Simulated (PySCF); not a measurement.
## Correlation energy of Db⁷⁷⁺ (dubnium, charge +77)

[Ar] 3d10, closed-shell 1S. All numbers are calculated (PySCF 2.14, the spin-free X2C one-electron Hamiltonian (Gaussian nucleus), in an uncontracted even-tempered set (16 s from 27 bohr⁻², ratio 2.5; 13 p from 36 bohr⁻², ratio 2.5; 7 d from 36 bohr⁻², ratio 2.5; 4 f from 140 bohr⁻², ratio 2.7; 3 g from 210 bohr⁻², ratio 2.7)). Frozen: [Ne]; 18 electrons correlated; the 22 highest virtual orbitals of each spin left out.

MP2 pair energies summed by pair of shells (mhartree):

```
 pair   energy  share (%)
3d-3d  -415.87       50.8
3p-3d  -228.60       27.9
3p-3p   -70.84        8.7
3s-3d   -61.37        7.5
3s-3p   -35.81        4.4
3s-3s    -6.12        0.7
```

Total MP2 correlation energy: -818.61 mhartree.

At this charge the one-electron X2C treatment keeps the bare 1/r₁₂, with no two-electron picture change or Breit term. The effect here is smaller than on the frozen 1s shell; and a scalar Hamiltonian misses the large spin-orbit splitting of the p shells, which matters for ns² → np² pairs.
